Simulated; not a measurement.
The numbers below are computed, except where a source is named.
Species: Mt. Configuration: [Rn] 5f14 6d7 7s2 (a chosen configuration; the ground configuration is not known).

Level of theory: scalar-relativistic Kohn-Sham, r2SCAN, spin-polarised, spherical densities, finite nucleus; open shells are filled with parallel spins first (spin-orbit coupling, left out, can overturn this in heavy ions); meta-GGA in the generalised Kohn-Sham scheme; Fermi nuclear charge, rms radius 6.02 fm (estimated from 0.836 A^(1/3) + 0.57 fm) (a radial shooting solver on a logarithmic mesh with Libxc functionals).

Energy parts (eV):
| part | energy |
|---|---|
| total | -1186278.51 |
| kinetic | 1534498.86 |
| electron-nucleus | -3129744.25 |
| Hartree | 426582.65 |
| exchange-correlation | -17615.77 |

Orbitals (lengths in bohr, moments of r in powers of bohr):
1s up: occ. 1; eigenvalue (eV) -178650.0; <r> 0.01033; <r^2> 0.0001548; <1/r> 174.5
1s down: occ. 1; eigenvalue (eV) -178650.0; <r> 0.01033; <r^2> 0.0001548; <1/r> 174.5
2s up: occ. 1; eigenvalue (eV) -35923.42; <r> 0.04334; <r^2> 0.002258; <1/r> 41.25
2s down: occ. 1; eigenvalue (eV) -35923.29; <r> 0.04334; <r^2> 0.002258; <1/r> 41.25
2p up: occ. 3; eigenvalue (eV) -27510.26; <r> 0.04306; <r^2> 0.002286; <1/r> 30.23
2p down: occ. 3; eigenvalue (eV) -27510.14; <r> 0.04306; <r^2> 0.002286; <1/r> 30.23
3s up: occ. 1; eigenvalue (eV) -9568.126; <r> 0.1128; <r^2> 0.01463; <1/r> 14.81
3s down: occ. 1; eigenvalue (eV) -9568.108; <r> 0.1128; <r^2> 0.01463; <1/r> 14.81
3p up: occ. 3; eigenvalue (eV) -7308.790; <r> 0.1216; <r^2> 0.01720; <1/r> 11.82
3p down: occ. 3; eigenvalue (eV) -7308.768; <r> 0.1216; <r^2> 0.01720; <1/r> 11.82
3d up: occ. 5; eigenvalue (eV) -5851.301; <r> 0.1120; <r^2> 0.01465; <1/r> 10.67
3d down: occ. 5; eigenvalue (eV) -5851.227; <r> 0.1120; <r^2> 0.01465; <1/r> 10.67
4s up: occ. 1; eigenvalue (eV) -2694.471; <r> 0.2409; <r^2> 0.06549; <1/r> 6.476
4s down: occ. 1; eigenvalue (eV) -2694.389; <r> 0.2409; <r^2> 0.06549; <1/r> 6.476
4p up: occ. 3; eigenvalue (eV) -1961.081; <r> 0.2679; <r^2> 0.08152; <1/r> 5.355
4p down: occ. 3; eigenvalue (eV) -1961.027; <r> 0.2679; <r^2> 0.08152; <1/r> 5.355
4d up: occ. 5; eigenvalue (eV) -1403.533; <r> 0.2768; <r^2> 0.08803; <1/r> 4.797
4d down: occ. 5; eigenvalue (eV) -1403.455; <r> 0.2768; <r^2> 0.08802; <1/r> 4.797
4f up: occ. 7; eigenvalue (eV) -874.7264; <r> 0.2640; <r^2> 0.08043; <1/r> 4.438
4f down: occ. 7; eigenvalue (eV) -874.6418; <r> 0.2640; <r^2> 0.08043; <1/r> 4.439
5s up: occ. 1; eigenvalue (eV) -675.7496; <r> 0.4802; <r^2> 0.2577; <1/r> 3.035
5s down: occ. 1; eigenvalue (eV) -675.4863; <r> 0.4802; <r^2> 0.2577; <1/r> 3.035
5p up: occ. 3; eigenvalue (eV) -435.7488; <r> 0.5516; <r^2> 0.3412; <1/r> 2.514
5p down: occ. 3; eigenvalue (eV) -435.5381; <r> 0.5517; <r^2> 0.3413; <1/r> 2.513
5d up: occ. 5; eigenvalue (eV) -235.3645; <r> 0.6253; <r^2> 0.4430; <1/r> 2.143
5d down: occ. 5; eigenvalue (eV) -235.1937; <r> 0.6252; <r^2> 0.4428; <1/r> 2.142
5f up: occ. 7; eigenvalue (eV) -50.9333; <r> 0.7765; <r^2> 0.7076; <1/r> 1.678
5f down: occ. 7; eigenvalue (eV) -50.5803; <r> 0.7732; <r^2> 0.7003; <1/r> 1.683
6s up: occ. 1; eigenvalue (eV) -114.0258; <r> 1.005; <r^2> 1.128; <1/r> 1.351
6s down: occ. 1; eigenvalue (eV) -113.2580; <r> 1.0000; <r^2> 1.115; <1/r> 1.359
6p up: occ. 3; eigenvalue (eV) -52.6188; <r> 1.268; <r^2> 1.805; <1/r> 1.031
6p down: occ. 3; eigenvalue (eV) -50.8710; <r> 1.256; <r^2> 1.772; <1/r> 1.043
6d up: occ. 5; eigenvalue (eV) -6.9892; <r> 1.948; <r^2> 4.462; <1/r> 0.6651
6d down: occ. 2; eigenvalue (eV) -4.8363; <r> 2.025; <r^2> 4.920; <1/r> 0.6497
7s up: occ. 1; eigenvalue (eV) -9.0461; <r> 2.624; <r^2> 7.791; <1/r> 0.4857
7s down: occ. 1; eigenvalue (eV) -7.5037; <r> 2.765; <r^2> 8.698; <1/r> 0.4576

The highest occupied level is 6d down at -4.836 eV. Summed over all electrons, <r^2> = 81.38 bohr^2, which gives a Langevin (diamagnetic) susceptibility term of -64.5 x 10^-6 cm^3/mol. The spin density at the nucleus is 61.8 e/bohr^3 (1s 0.6, 2s -10.6, 3s 5.8, 4s 12.1, 5s -0.4, 6s -146.2, 7s 200.6). Spin moment in Bohr magnetons: 3. The electron density at the nucleus is 3.074e+07 e/bohr^3 (large components only). The density falls to 0.001 e/bohr^3 at r = 4.52 bohr.

Timing: the calculation behind this needed 0.28 s (wall time) on one thread (processor not recorded).
